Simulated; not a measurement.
Results of a calculation; reference values are marked as such.
Am IV, configuration [Rn] 5f5.25 6d0.75 (fractional occupations, a model configuration).

Level of theory: scalar-relativistic Kohn-Sham, PBE, spin-unpolarised, spherical densities, finite nucleus; Fermi nuclear charge, rms radius 5.9048 fm (a radial shooting solver on a logarithmic mesh with Libxc functionals).

Energy parts (hartree):
total: -30364.3765
kinetic: 36154.8400
electron-nucleus: -77167.1928
Hartree: 11147.0378
exchange-correlation: -499.0616

Orbitals (lengths in bohr, moments of r in powers of bohr):
| orbital | occ. | eigenvalue (hartree) | <r> |
|---|---|---|---|
| 1s | 2 | -4609.536 | 0.01301 |
| 2s | 2 | -873.6295 | 0.05460 |
| 2p | 6 | -718.1529 | 0.05131 |
| 3s | 2 | -223.7511 | 0.1409 |
| 3p | 6 | -180.9015 | 0.1459 |
| 3d | 10 | -145.4176 | 0.1329 |
| 4s | 2 | -58.93905 | 0.3041 |
| 4p | 6 | -44.95131 | 0.3288 |
| 4d | 10 | -31.46504 | 0.3405 |
| 4f | 14 | -17.40565 | 0.3338 |
| 5s | 2 | -14.15036 | 0.6259 |
| 5p | 6 | -9.74872 | 0.7055 |
| 5d | 10 | -5.26485 | 0.8203 |
| 6s | 2 | -2.94718 | 1.359 |
| 6p | 6 | -1.86409 | 1.659 |
| 5f | 5.25 | -1.19715 | 1.210 |
| 6d | 0.75 | -0.88546 | 2.378 |

The highest occupied level is 6d at -24.095 eV. The density falls to 0.001 e/bohr^3 at r = 3.65 bohr. Summed over all electrons, <r^2> = 53.02 bohr^2, which gives a Langevin (diamagnetic) susceptibility term of -42 x 10^-6 cm^3/mol.

Time and hardware: the run behind this took 0.27 s of wall time on one thread (processor not recorded).
